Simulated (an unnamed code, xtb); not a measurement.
One start relaxed at several levels (xtb for GFN2-xTB, else the unnamed code in def2-TZVP; correlated levels with the program's default frozen cores; the unnamed code runs restricted): Ga2H2O2, drawn as [O]1[GaH][O][GaH]1.

```xyz
6

O      0.4314    -0.9890    -1.1524
Ga     0.2715     0.9149    -1.0431
O      1.3141     0.6604     0.6482
Ga     0.4070    -1.1053     0.8453
H     -1.2756     1.5144    -0.7584
H     -1.1483    -0.9953     1.4604
```
Charge 0, spin multiplicity 1.

MP2 started from a stationary point reached with PBE/def2-TZVP. Bonds are judged by distance (1.2 times the sum of covalent radii, 1.32 for bridging hydrogen, 1.5 where pieces are held stiffly; atoms across a flat four-ring of two O, N, S or halogen bridges, and doubly bridged s-block atoms, are not joined).

| level | first stationary point | lowering from it (kcal/mol) | final structure | point group | Ga–O bonds (Å) | Ga–H bonds (Å) | lowest mode (cm⁻¹) | rough cost (core-s, shared machine) |
|---|---|---|---|---|---|---|---|---|
| GFN2-xTB | minimum | 0.0 | same bonds | D2h | 1.824 | 1.505 | 167 | - |
| PBE | minimum | 0.0 | same bonds | D2h | 1.847 | 1.548 | 178 | 200 |
| PBE0 | minimum | 0.0 | same bonds | D2h | 1.822 | 1.538 | 193 | 300 |
| MP2 | minimum | 0.0 | same bonds | D2h | [?] | [?] | [?] | 900 (from a pre-relaxed start) |

### Question
Estimate the withheld MP2 entries.

### Answer

- MP2, Ga–O bonds (Å): 1.830
- MP2, Ga–H bonds (Å): 1.529
- MP2, lowest mode (cm⁻¹): 192

GFN2-xTB: Another start of this set ends 75.1 kcal/mol lower at this level (GaHO + GaHO, closest contact O···H 2.48 Å; Cs).
PBE: Another start of this set ends 13.6 kcal/mol lower at this level ([OH][GaH][O][Ga]; Cs).
PBE0: Another start of this set ends 14.1 kcal/mol lower at this level ([OH][GaH][O][Ga]; Cs).
MP2: Another start of this set ends 7.20 kcal/mol lower at this level ([OH][GaH][O][Ga]; Cs).
